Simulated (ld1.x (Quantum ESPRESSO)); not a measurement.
**LDA (PZ) TM dataset for Te (Z = 52), scalar-relativistic all-electron reference.**

ld1.x (Quantum ESPRESSO) 7.5 was run on this input:

```
&input
   title='Te', zed=52., rel=1, dft='PZ', iswitch=3,
   config='[Kr] 4d10 5s2 5p3.5',
   nld=3, rlderiv=1.70, eminld=-14.0, emaxld=5.0, deld=0.04
 /
 &inputp
   pseudotype=2, tm=.true., lloc=-1, rcloc=1.55,
   nlcc=.false.,
   file_pseudopw='Te.UPF', file_wfcaegen='ae.wfc', file_wfcncgen='nc.wfc', file_beta='beta', file_chi='chi'
 /
3
4S  1  0   2.00   0.00  0.95  0.95  0.0
4P  2  1   6.00   0.00  1.40  1.40  0.0
4D  3  2  10.00   0.00  1.55  1.55  0.0
 &test
   configts(1)='4s2 4p6 4d10 5s2 5p3.5'
 /
```

Command:

```bash
ld1.x < Te.in > Te.out
```

The program printed (shortened: banner, matrices, multipoles, cross overlaps and the repeated all-electron block are left out):

```
[... start of the log left out ...]

      Wfc   4S  rcut= 0.950  Using Troullier-Martins method

      Wfc   4P  rcut= 1.417  Using Troullier-Martins method

      Wfc   4D  rcut= 1.566  Using Troullier-Martins method

       Warning: n=2, l=0 expected 1 nodes, found 2
       Setting wfc to zero for this iteration
       (This warning will only be printed once per wavefunction)

     ------------------- End of pseudopotential generation -------------------

     Computing logarithmic derivative in   1.69898

       Warning: n=1, l=0 expected 0 nodes, found 1
       Setting wfc to zero for this iteration
       (This warning will only be printed once per wavefunction)

       Warning: n=2, l=1 expected 0 nodes, found 1
       Setting wfc to zero for this iteration
       (This warning will only be printed once per wavefunction)

       Warning: n=3, l=2 expected 0 nodes, found 1
       Setting wfc to zero for this iteration
       (This warning will only be printed once per wavefunction)

     [... 2 repeated lines left out ...]
       (This warning will only be printed once per wavefunction)

 %%%%%%%%%%%%%%%%%%%%%%%%%%%%%%%%%%%%%%%%%%%%%%%%%%%%%%%%%%%%%%%%%%%%%%%%%%%%%%
     Error in routine run_pseudo (1):
     Errors in PS-KS equation
 %%%%%%%%%%%%%%%%%%%%%%%%%%%%%%%%%%%%%%%%%%%%%%%%%%%%%%%%%%%%%%%%%%%%%%%%%%%%%%

     stopping ...
```

The run stopped because the pseudo-atom solver did not find the valence states with the expected number of nodes, which is the usual sign of a ghost state.

The run took about 0.61 s on one core of a shared server CPU.
